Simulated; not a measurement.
`C[Se][SiH]([Se]C)[Se]C` at its PBE0-D4/def2-TZVP geometry, where that method's forces vanish. Total charge 0; spin multiplicity 1.

```xyz
17

C     0.5024    2.3182    2.2021
Se   -1.1568    1.6137    1.4331
Si   -0.3717   -0.3643    0.6609
Se   -2.0373   -1.4397   -0.4309
C    -2.2277   -0.1727   -1.9101
Se    1.4243    0.0591   -0.6640
C     1.9831   -1.8083   -0.8501
H     0.2518    3.2965    2.6094
H     1.2639    2.4194    1.4329
H     0.8507    1.6668    3.0008
H     0.0357   -1.2967    1.7471
H    -2.7284    0.7295   -1.5680
H    -2.8302   -0.6722   -2.6664
H    -1.2433    0.0632   -2.3109
H     2.8290   -1.8120   -1.5351
H     1.1660   -2.3945   -1.2661
H     2.2885   -2.2060    0.1154
```

What forces (eV/Å) does B3LYP-D4/def2-TZVPP give on these atoms in the Gaussian-basis code of the program? (Estimate.)

The program gave:
```
C1   0.291  0.156  0.141
Se2 -0.338  0.047 -0.053
Si3  0.057 -0.161  0.215
Se4 -0.107 -0.306  0.154
C5  -0.038  0.214 -0.277
Se6  0.067  0.328 -0.068
C7   0.114 -0.326 -0.058
H8   0.040 -0.065 -0.020
H9  -0.045  0.001  0.078
H10 -0.004  0.056 -0.053
H11 -0.023  0.060 -0.065
H12  0.037 -0.053 -0.045
H13  0.039  0.052  0.037
H14 -0.095 -0.003  0.008
H15 -0.052 -0.023  0.046
H16  0.075  0.019  0.030
H17 -0.018  0.004 -0.071
```

B3LYP here is the variant with VWN-RPA as its local correlation; programs differ in this.

Wall times of runs on this molecule (17 atoms): PBE0-D4/def2-TZVPP single point, 3 s; B3LYP-D4/def2-TZVPP single point, 4.8 s; PBE0-D4/def2-TZVP relaxation, 22 s. They ran on one NVIDIA H100 GPU, with 4 threads of AMD EPYC 7R13. The hosts and some GPUs were shared, and the program was a development build.
